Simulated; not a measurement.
The numbers below are computed, except where a source is named.
Question: Spin polarisation of the 5f12 shell in neutral fermium. Start: [Rn] 5f(up 6, down 6) 7s2; electrons of 5f are moved from spin down to spin up, other shells keep equal spins. Level of theory: scalar-relativistic Kohn-Sham, r2SCAN, spin-polarised, spherical densities, finite nucleus; meta-GGA in the generalised Kohn-Sham scheme; Fermi nuclear charge, rms radius of each element as measured or else 0.836 A^(1/3) + 0.57 fm (a radial shooting solver on a logarithmic mesh with Libxc functionals). Estimate the energy gained and the exchange splitting at a moment of 2 Bohr magnetons.

Answer: At moment 2 the spin-polarisation energy is -0.778 eV and the 5f exchange splitting 1.555 eV, that is 0.778 eV per Bohr magneton; E = -I m^2/4 would give I = 0.778 eV.

Of two timed runs behind this, the shorter took 0.34 s of wall time and the longer 0.5 s, on one thread (processor not recorded).
